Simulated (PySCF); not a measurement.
Spin states and ions at one geometry of Ra(mal)2

PySCF 2.14.0, RKS r2SCAN, Ra CRENBL with ECP78, O def2-SVP, C def2-SVP, H def2-SVP; non-relativistic Hamiltonian with scalar-relativistic core potentials where named; density fitting; no spin-orbit coupling; singlets restricted, open shells unrestricted. The geometry is relaxed for charge 0, singlet, vacuum:

```xyz
17

Ra    0.0000    0.0000    0.0000
O     1.0454    1.0454    2.2256
O    -1.0454   -1.0454    2.2256
C     0.8855    0.8855    3.4657
C    -0.8855   -0.8855    3.4657
C     0.0000    0.0000    4.1128
H     1.5126    1.5126    4.1440
H    -1.5126   -1.5126    4.1440
H     0.0000    0.0000    5.2065
O     1.0454   -1.0454   -2.2256
O    -1.0454    1.0454   -2.2256
C     0.8855   -0.8855   -3.4657
C    -0.8855    0.8855   -3.4657
C     0.0000    0.0000   -4.1128
H     1.5126   -1.5126   -4.1440
H    -1.5126    1.5126   -4.1440
H     0.0000    0.0000   -5.2065
```

Energies count from the relaxed state; an electron taken off or put on is at rest in vacuum. Charges and spins are Mulliken's.

| state | energy (eV) | spin squared | charge on Ra1 (e) | spin on Ra1 (e) | dipole about the centre of mass (D) |
| --- | --- | --- | --- | --- | --- |
| charge 0, singlet, vacuum | 0.00 | 0.00 | 1.32 | 0.00 | 0.00 |
| charge -1, doublet, vacuum | 0.08 | 0.76 | 1.07 | 0.16 | 0.00 |

What does the state charge 0, triplet, vacuum give?

energy (eV) 2.95, spin squared 2.01, charge on Ra1 (e) 1.30, spin on Ra1 (e) 0.02, dipole about the centre of mass (D) 0.76.

With an electron put on (doublet) the charges change, summed by element, by Ra -0.25 e, O -0.11 e, C -0.21 e, H -0.43 e. The vertical electron affinity is -0.08 eV, against −ε(LUMO) = 1.80 eV of the relaxed state. The basis has no diffuse functions, which an added electron needs. The added electron's level lies above zero.

Open shells may have lower solutions than those found.

No frequency check is given that shows the relaxed geometry to be a minimum.

Timing: 4 timed runs behind this (inputs of 17 atoms) took 18 to 96 s of wall time each, on 4 threads of Arm Neoverse V2. The hosts were shared with other jobs, which can slow a run.
